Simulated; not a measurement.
Program: an electronic-structure code.

Input:

```yaml
crystal:
  periodic: [false, false, false]
  atoms:
    - { symbol: C, position_ang: [-2.076584, -0.122354, 0.254518] }
    - { symbol: Si, position_ang: [-0.25419, -0.286178, 0.695006] }
    - { symbol: Si, position_ang: [1.193934, -1.123387, -0.83516] }
    - { symbol: O, position_ang: [2.107134, 0.366313, -0.866108] }
    - { symbol: Si, position_ang: [1.174558, 1.400225, 0.189993] }
    - { symbol: H, position_ang: [-2.580283, -1.095711, 0.292004] }
    - { symbol: H, position_ang: [-2.212773, 0.284552, -0.753721] }
    - { symbol: H, position_ang: [-2.593667, 0.543751, 0.955571] }
    - { symbol: H, position_ang: [-0.134601, -0.829839, 2.035503] }
    - { symbol: H, position_ang: [2.060938, -2.23744, -0.477714] }
    - { symbol: H, position_ang: [0.6688, -1.434429, -2.15849] }
    - { symbol: H, position_ang: [2.028501, 1.960579, 1.227985] }
    - { symbol: H, position_ang: [0.638633, 2.539117, -0.544488] }
magnetization:
  spin_polarized: true
  initial_magnetization: 1
basis:
  gaussian: { orbitals: STO-3G }
hamiltonian:
  xc: r2scan
  dispersion: d4
neb:
  order_check: false
  images: 4
  f_tol: 0.05
  max_iterations: 8
  climbing: false
  final_atoms:
    - { symbol: C, position_ang: [-2.07774693, -0.15060865, 0.24439466] }
    - { symbol: Si, position_ang: [-0.25386297, -0.34077882, 0.66875099] }
    - { symbol: Si, position_ang: [1.20065505, -1.04939133, -0.91972127] }
    - { symbol: O, position_ang: [2.11869722, 0.43444118, -0.81780818] }
    - { symbol: Si, position_ang: [1.17052389, 1.38467107, 0.30150906] }
    - { symbol: H, position_ang: [-2.5966994, 0.45450308, 0.99744943] }
    - { symbol: H, position_ang: [-2.57699185, -1.12617743, 0.2044709] }
    - { symbol: H, position_ang: [-2.21782355, 0.33531715, -0.72768634] }
    - { symbol: H, position_ang: [-0.13184676, -0.98767427, 1.96239528] }
    - { symbol: H, position_ang: [2.06344119, -2.1930737, -0.65956711] }
    - { symbol: H, position_ang: [0.67814027, -1.24087112, -2.26661106] }
    - { symbol: H, position_ang: [2.01301794, 1.87638943, 1.38249395] }
    - { symbol: H, position_ang: [0.63089588, 2.56845241, -0.35517131] }
  initial_path:
    images:
      - { positions_ang: [[-2.076584, -0.122354, 0.254518], [-0.25419, -0.286178, 0.695006], [1.193934, -1.123387, -0.83516], [2.107134, 0.366313, -0.866108], [1.174558, 1.400225, 0.189993], [-2.580283, -1.095711, 0.292004], [-2.212773, 0.284552, -0.753721], [-2.593667, 0.543751, 0.955571], [-0.134601, -0.829839, 2.035503], [2.060938, -2.23744, -0.477714], [0.6688, -1.434429, -2.15849], [2.028501, 1.960579, 1.227985], [0.638633, 2.539117, -0.544488]] }
      - { positions_ang: [[-2.03188243, -0.12902736, 0.21615196], [-0.2809514, -0.32499641, 0.7192707], [1.16803013, -1.05420729, -0.84975095], [1.85419115, 0.48459894, -1.02426279], [1.16085494, 1.35050818, 0.21281864], [-2.65078617, -0.84056549, 0.49693071], [-2.18962802, -0.07641089, -0.78730021], [-2.41964215, 0.70677783, 0.5479076], [-0.15584043, -0.91162619, 2.07379805], [2.20394143, -1.97420239, -0.42245466], [0.6174887, -1.53921603, -2.08177896], [2.17917734, 1.69078083, 1.17312116], [0.5654469, 2.58278527, -0.25955226]] }
      - { positions_ang: [[-1.98718086, -0.13570073, 0.17778593], [-0.30771279, -0.36381482, 0.7435354], [1.14212625, -0.98502758, -0.8643419], [1.6012483, 0.60288489, -1.18241758], [1.14715187, 1.30079136, 0.23564428], [-2.72128933, -0.58541998, 0.70185742], [-2.16648304, -0.43737378, -0.82087942], [-2.24561729, 0.86980467, 0.1402442], [-0.17707986, -0.99341339, 2.11209309], [2.34694487, -1.71096478, -0.36719531], [0.5661774, -1.64400306, -2.00506791], [2.32985369, 1.42098266, 1.11825733], [0.49226079, 2.62645355, 0.02538348]] }
      - { positions_ang: [[-1.98741345, -0.14135166, 0.17576126], [-0.30764739, -0.37473498, 0.7382844], [1.14347046, -0.97022845, -0.88125416], [1.60356095, 0.61651052, -1.17275761], [1.14634505, 1.29768057, 0.25794749], [-2.72457261, -0.27537717, 0.84294651], [-2.23932681, -0.71951966, -0.62924104], [-2.1704486, 0.8281179, -0.19640727], [-0.17652901, -1.02498044, 2.09747155], [2.34744551, -1.70209152, -0.40356594], [0.56804545, -1.60529149, -2.02669212], [2.32675708, 1.40414474, 1.14915912], [0.49071337, 2.63232063, 0.06324682]] }
      - { positions_ang: [[-2.03258019, -0.14598015, 0.21007796], [-0.28075518, -0.3577569, 0.70351769], [1.17206276, -1.00980989, -0.90048771], [1.86112909, 0.52547585, -0.9952829], [1.15843447, 1.34117582, 0.27972828], [-2.66063601, 0.08956296, 0.92019797], [-2.40815933, -0.92284855, -0.21238507], [-2.19413608, 0.58171752, -0.46204681], [-0.15418788, -1.00632736, 2.02993342], [2.20544335, -1.94758261, -0.53156652], [0.62309286, -1.42308131, -2.14665159], [2.16988751, 1.64026709, 1.26582653], [0.56080463, 2.60038652, -0.14596225]] }
      - { positions_ang: [[-2.07774693, -0.15060865, 0.24439466], [-0.25386297, -0.34077882, 0.66875099], [1.20065505, -1.04939133, -0.91972127], [2.11869722, 0.43444118, -0.81780818], [1.17052389, 1.38467107, 0.30150906], [-2.5966994, 0.45450308, 0.99744943], [-2.57699185, -1.12617743, 0.2044709], [-2.21782355, 0.33531715, -0.72768634], [-0.13184676, -0.98767427, 1.96239528], [2.06344119, -2.1930737, -0.65956711], [0.67814027, -1.24087112, -2.26661106], [2.01301794, 1.87638943, 1.38249395], [0.63089588, 2.56845241, -0.35517131]] }
```

Command:

```bash
$ dft run input.yaml --threads 1 --pin off --max-ram 2048MiB --backend cpu --events-out ev --progress --plain --runs-dir out
```

Problem. What does the program answer?

Solution. The input was rejected before any iteration.

```
Error: a molecule whose nuclei and cores have a total charge of 64 cannot have a net charge of 0 together with 1 unpaired electrons
```

Cost: the r2SCAN-D4/STO-3G path search behind this (13 atoms in its input) lasted 0.08 s of wall time on one thread of Intel Xeon at 2.5 GHz (Skylake/Cascade Lake). The host was shared with other jobs. The program was a development build.
